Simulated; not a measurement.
Reactions of C$_{2}$H$_{7}$FOSSi (`CO[SiH](F)SC`).

Gas-phase electronic energies from the program, PBE0-D4/def2-TZVP geometries. CBS: MP2 limit from def2 TZ/QZ plus the TZ coupled-cluster correction, frozen cores. This one scheme is used for every species. Double bonds are as drawn, so ΔE can hold a change between cis and trans. DFT in def2-TZVPP. def2 core potentials past Kr. For Ge, I outer-core shells are correlated without core-valence functions, which leaves a few kJ/mol of doubt a bond. Scalar relativity is left out up to krypton. One conformer a species, not always the lowest.

```csv
reaction,r2SCAN-D4 (kJ/mol),MP2/CBS(def2) (kJ/mol),B2PLYP (kJ/mol),CCSD(T)/CBS(def2) (kJ/mol)
`CO[SiH](F)SC` + `Cl[SiH2]S[SiH](Cl)Cl` → `CO[SiH](F)S[SiH2]Cl` + `CS[SiH](Cl)Cl`,-9,-8,-8,-8
`CO[SiH](F)SC` + `[OH][GeH2][I]` → `C[O][GeH2][I]` + `CS[SiH](O)F`,8,6,8,6
`CO[SiH](F)SC` + `FB(S)Cl` → `CO[SiH](F)S` + `CSB(F)Cl`,-4,-3,-4,-3
`CO[SiH](F)SC` + `S[SiH2]S` → `C[SiH](S)S` + `CS[SiH](O)F`,-112,-119,-106,-111
`CO[SiH](F)SC` + `[OH][Al]([F])[SH]` → `CS[SiH](F)S` + `C[O][Al]([OH])[F]`,31,29,30,31
`CO[SiH](F)SC` + `C/C=C(\F)[SiH3]` → `CS[SiH](F)[SiH3]` + `C/C=C(\F)OC`,141,165,153,156
`CO[SiH](F)SC` + `[OH][GeH3]` → `CO[SiH](F)[O][GeH3]` + CH₃SH,-70,-71,-78,-75
`CO[SiH](F)SC` + `N[SiH2]BF` → `C[SiH](N)BF` + `CO[SiH](F)S`,-53,-52,-52,-52
`CO[SiH](F)SC` + `NC(=O)[SiH2]Cl` → `CO[SiH](Cl)SC` + `NC(=O)[SiH2]F`,15,11,13,13
`CO[SiH](F)SC` + `COBF` → `CCOBF` + `CO[SiH](F)S`,-21,-20,-23,-22
```

Largest T1 diagnostic: 0.015, for `NC(=O)[SiH2]F`.

Wall times of runs on species here (5 to 13 atoms): PBE0-D4/def2-TZVPP single point (28 runs), 0.35 to 9.5 s each on 2 to 4 threads, plus one NVIDIA H100 GPU for 5 of the runs; PBE0-D4/def2-TZVP vibrational analysis (19 runs), 7.5 s to 8.4 min each on 2 to 4 threads, plus one NVIDIA H100 GPU for one of the runs. They ran on various AMD EPYC, Arm Neoverse and Intel Xeon processors (where recorded). Some hosts and some GPUs were shared, so the times are rough. The program was a development build.
